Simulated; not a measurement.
Problem. Species: Bh2+. Configuration: [Rn] 5f14 6d4 7s1 (the NIST ground configuration). All-electron calculation, scalar-relativistic Kohn-Sham, PBE, spin-polarised, spherical densities, finite nucleus; open shells are filled with parallel spins first (spin-orbit coupling, left out, can overturn this in heavy ions); Fermi nuclear charge, rms radius 5.97 fm (estimated from 0.836 A^(1/3) + 0.57 fm); hard spherical wall at 3 bohr. Program: a radial shooting solver on a logarithmic mesh with Libxc functionals. Some entries of the table are withheld. Estimate them.

orbital,occ.,eigenvalue (hartree),r(max) (bohr)
1s up,1,-6242.625,0.005940
1s down,1,-6242.623,0.005940
2s up,1,-1242.986,0.03748
2s down,1,-1242.980,0.03748
2p up,3,-963.4702,0.03389
2p down,3,-963.4645,0.03389
3s up,1,-328.7865,0.1077
3s down,1,-328.7840,0.1077
3p up,3,-253.6454,0.1147
3p down,3,-253.6429,0.1147
3d up,5,-203.4151,0.09467
3d down,5,-203.4108,0.09467
4s up,1,-91.41164,0.2386
4s down,1,-91.40626,0.2386
4p up,3,-67.04257,0.2632
4p down,3,-67.03748,0.2632
4d up,5,-47.90365,0.2657
4d down,5,-47.89765,0.2657
4f up,7,-29.45461,0.2251
4f down,7,-29.44894,0.2251
5s up,1,-22.60907,0.4790
5s down,1,-22.59663,0.4790
5p up,3,-14.62573,0.5431
5p down,3,-14.61476,0.5432
5d up,5,-7.83431,0.6003
5d down,5,-7.82291,0.6004
6s up,1,-3.91104,0.9785
6s down,1,-3.85744,0.9751
6p up,3,-1.97831,1.200
6p down,3,-1.87717,1.188
5f up,7,-1.62925,0.6872
5f down,7,-1.60134,0.6863
6d up,4,-0.40374,1.575
6d down,0,-0.26040,1.550
7s up,1,-0.13398,1.994
7s down,0,0.01165,1.996
7p up,0,(1),2.185
7p down,0,(2),2.189
6f up,0,1.06203,2.003
6f down,0,1.21067,2.009
7d up,0,2.20851,2.340
7d down,0,2.30598,2.342

Solution. 
(1) 7p up eigenvalue (hartree): 0.83557
(2) 7p down eigenvalue (hartree): 0.95561

Run time: the run behind this took 0.34 s (wall time) on one thread of Arm Neoverse V2. The host was shared, so the time is rough.
